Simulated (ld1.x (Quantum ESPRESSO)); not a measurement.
# Before and after: TM potential for Pu (Z = 94)

| Quantity | Value |
| --- | --- |
| Element | Pu (Z = 94) |
| Generator | ld1.x (Quantum ESPRESSO) 7.5 |
| Type | norm-conserving Troullier–Martins (Kleinman–Bylander form) |
| Functional | PBE |
| Relativity | scalar-relativistic |
| Frozen core | [Xe] 4f14 5d10 |
| Valence charge | 16 |
| Reference configuration | 5f5 6s2 6p6 6d0 7s0 7p0 (charge +3) |
| Partial waves | 6s (bound): rc 2.30 bohr; 6d (bound, empty): rc 3.25 bohr; 5f (bound): rc 1.05 bohr; 6p (bound): rc 1.90 bohr |
| Local potential | the p channel |
| Core correction | none |

Change: wave 5f (bound): rc 1.05 bohr becomes 5f (bound): rc 0.86 bohr.

Cutoffs: the cutoffs (Ry, on a coarse ladder) from which the occupation-weighted sum of valence levels, in a spherical-Bessel basis at the reference potential, stays within 10 and 1 mRy of its value at 400 Ry; they do not see the model core or the augmentation charge, which bear on the density cutoff. Errors are all-electron minus pseudo energies relative to the spin-unpolarised reference configuration.

**Question.** Predict the effect on cutoff, ghosts and configuration errors.

**Answer.** The potential gets harder (160 Ry and 200 Ry → 260 Ry and 300 Ry); the errors of the 6 common tests hardly move; neither file shows a bound ghost at the reference potential, the only one tested. A smaller radius makes the pseudo-wave follow the all-electron one further in, where it bends more sharply, so more plane waves are needed.

```tsv
quantity	base	changed
cutoff, loose	160 Ry	260 Ry
cutoff, tight	200 Ry	300 Ry
loose cutoff by channel (10 mRy a level)	s 18 Ry, f 140 Ry, p 25 Ry	s 18 Ry, f 230 Ry, p 25 Ry
bound ghosts	none	none
tests counted (converged, no solver errors)	6 of 7	6 of 7
error for 5f6 6s2 6p6 6d0 7s2 7p0, meV [ΔE -39.71 eV]	+623	+616
error for 5f6 6s2 6p6 6d0 7s1 7p0, meV [ΔE -33.38 eV]	+394	+387
error for 5f6 6s2 6p6 6d0 7s0 7p0, meV [ΔE -21.66 eV]	-62	-70
error for 5f5 6s2 6p6 6d0 7s2 7p0, meV [ΔE -32.55 eV]	+1303	+1301
error for 5f6 6s2 6p6 6d0.5 7s1.5 7p0, meV [ΔE -38.44 eV]	+456	+449
error for 5f5 6s2 6p6 6d1 7s2 7p0, meV [ΔE -37.88 eV]	+963	+962
s: phases at 3.54 bohr within 0.05 rad from the reference energy up to (Ry; the scan ends near 5)	n/a	n/a
p: phases at 3.54 bohr within 0.05 rad from the reference energy up to (Ry; the scan ends near 5)	-1.2	-1.2
d: phases at 3.54 bohr within 0.05 rad from the reference energy up to (Ry; the scan ends near 5)	0.0	0.0
f: phases at 3.54 bohr within 0.05 rad from the reference energy up to (Ry; the scan ends near 5)	-0.5	-0.5
```

Base: Tests not counted: 5f6 6s2 6p6 6d0 7s0 7p1 (solver errors, printed error -2.0 eV). Changed file: Tests not counted: 5f6 6s2 6p6 6d0 7s0 7p1 (solver errors, printed error -2.0 eV).

The phases are scanned on a grid, which can step over a narrow ghost, so a range of agreement may be shorter than given.

Of two timed runs behind this, the shorter took 2.2 s of wall time and the longer 2.3 s, on one thread (processor not recorded).
